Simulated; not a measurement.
A nudged elastic band was laid between two geometries of CH10N2OSi2 (16 atoms, charge 0, multiplicity 1).

Level of theory: RKS B3LYP-D4/def2-SVP.

```
movable images  : 7
climbing image  : yes
spring          : 5.0 eV/Å²
optimiser       : quadratic models (default)
start path      : IDPP
force threshold : 0.05 eV/Å
iteration limit : 18
end points      : relaxed
```

Image 0:

```xyz
16
Properties=species:S:1:pos:R:3
N 2.554 -1.123 -1.225
C 1.941 0.045 -0.572
Si 0.349 -0.406 0.356
O -0.606 -1.293 -0.711
Si -1.175 1.312 0.906
N -2.691 0.505 0.470
H 1.858 -1.589 -1.810
H 2.832 -1.813 -0.525
H 2.676 0.516 0.104
H 1.716 0.805 -1.341
H 0.726 -1.257 1.533
H -1.514 -0.939 -0.731
H -1.122 1.862 2.301
H -1.063 2.472 -0.030
H -3.480 1.094 0.209
H -3.023 -0.215 1.110
```

Image 8:

```xyz
16
Properties=species:S:1:pos:R:3
N 2.471 -1.308 -0.968
C 1.901 -0.079 -0.417
Si 0.279 -0.514 0.451
O -0.680 -1.371 -0.635
Si -1.158 1.310 0.876
N -2.699 0.575 0.400
H 1.826 -1.718 -1.644
H 3.341 -1.123 -1.467
H 2.586 0.340 0.343
H 1.720 0.737 -1.153
H 0.569 -1.336 1.664
H -1.562 -0.965 -0.705
H -1.136 1.904 2.254
H -0.941 2.429 -0.090
H -3.440 1.200 0.089
H -3.099 -0.104 1.046
```

What changes between the two ends?

No bond is made or broken. The height of N1 over the plane of its neighbours goes from -0.40 to 0.38 Å.

Give the energies along the band, and the barrier.

The forces met the threshold. The highest image is number 4 of 0 to 8, 0.198 eV above the first end and 0.192 eV above the last; the last end lies 0.005 eV above the first. A vibrational analysis at the climbing image gives one clearly imaginary mode, 622i cm⁻¹: a first-order saddle point.

```tsv
image	path coordinate (Å)	energy (eV)	height of N1 over the plane of its neighbours (Å)
0	0.00	0.000	-0.40
1	0.29	0.007	-0.39
2	0.57	0.038	-0.37
3	0.86	0.094	-0.30
4	1.15	0.198	-0.03
5	1.36	0.115	0.19
6	1.58	0.028	0.34
7	1.79	0.009	0.37
8	2.01	0.005	0.38
```

What is the geometry of the highest image?


```xyz
16
Properties=species:S:1:pos:R:3
N 2.396 -1.240 -1.114
C 1.922 -0.040 -0.471
Si 0.296 -0.445 0.411
O -0.663 -1.321 -0.661
Si -1.176 1.349 0.861
N -2.707 0.599 0.374
H 1.749 -1.824 -1.622
H 3.345 -1.557 -1.002
H 2.644 0.289 0.298
H 1.801 0.828 -1.158
H 0.605 -1.273 1.619
H -1.545 -0.914 -0.740
H -1.159 1.923 2.247
H -0.980 2.488 -0.088
H -3.461 1.217 0.081
H -3.091 -0.102 1.007
```

What are the harmonic wavenumbers there?

622i, 44, 78, 98, 165, 204, 219, 280, 292, 317, 422, 486, 545, 606, 653, 663, 724, 766, 781, 825, 853, 884, 931, 955, 1000, 1036, 1131, 1271, 1293, 1448, 1557, 1580, 2156, 2177, 2199, 2912, 3048, 3524, 3611, 3629, 3681, 3761 cm⁻¹.

The run took 8.9 min on 2 threads of Intel(R) Xeon(R) Platinum 8259CL CPU @ 2.50GHz (Skylake/Cascade Lake), on a shared host, peak memory 0.44 GiB.
